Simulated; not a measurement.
`C[SiH2]BCl` + `O[CH2][ZnH]` → `CO[CH2][ZnH]` + `[SiH3]BCl` at 298.15 K and 1 bar (substitution at a C–Si bond).

Computed with an electronic-structure code on PBE0-D4/def2-TZVP structures; ΔE is electronic, products minus reactants. CBS: MP2 limit from def2 TZ/QZ plus the TZ coupled-cluster correction, frozen cores. This one scheme is used for every species. Scalar relativity is left out up to krypton. One conformer a species, not always the lowest.

```tsv
species	CCSD(T)/CBS energy (Eh)	H − E (kJ/mol)	S (J/(mol·K))
`C[SiH2]BCl`	-815.33859	196.2	345.2
`O[CH2][ZnH]`	-1893.96502	138.6	295.4
`CO[CH2][ZnH]`	-1933.21491	215.4	325.6
`[SiH3]BCl`	-776.06195	115.2	310.7
```

H − E and S are ideal-gas, rigid-rotor, harmonic terms from PBE0-D4/def2-TZVP, for one conformer and one mirror image of each species. 1 Eh = 2625.50 kJ/mol, R = 8.31446 J/(mol·K).

Question: By hand: ΔE, ΔH, ΔS and ΔG.

Answer: ΔE = (-1933.21491) + (-776.06195) − (-815.33859) − (-1893.96502) = 0.02675 Eh = 70.2 kJ/mol. Δ(H − E) = 215.4 + 115.2 − 196.2 − 138.6 = -4.2, so ΔH = 66.0 kJ/mol. ΔS = 325.6 + 310.7 − 345.2 − 295.4 = -4.3 J/(mol·K). ΔG = 66.0 − 298.15 × (-4.3)/1000 = 67.3 kJ/mol.

Question: By hand: the equilibrium constant, and the temperature at which ΔG would vanish if ΔH and ΔS stayed fixed.

Answer: log₁₀ K = −ΔG/(RT ln 10) = -11.8. ΔH and −TΔS have one sign here, so there is no such temperature. One of them is within its doubt of zero, so this could turn.

The number of gas molecules stays the same, so ΔS is small and ΔH decides. A doubt of 5 kJ/mol in ΔE shifts log₁₀ K by 0.9 here. Other conformers and mirror images would add mixing entropy, several J/(mol·K) or more a flexible species. Modes under 60 cm⁻¹, often nearly free rotors, make the harmonic entropy too high. These are equilibria of isolated gas molecules and say nothing of rates. Largest T1 diagnostic: 0.014 (customary marks: 0.02 for closed shells, 0.045 for open ones).

Wall times of runs on species here (7 to 10 atoms): PBE0-D4/def2-TZVP relaxation (4 runs), 22 to 66 s each; PBE0-D4/def2-TZVP vibrational analysis (4 runs), 48 to 98 s each. They ran on 2 to 4 threads of various AMD EPYC, Arm Neoverse and Intel Xeon processors. The hosts were shared, and the program was a development build.
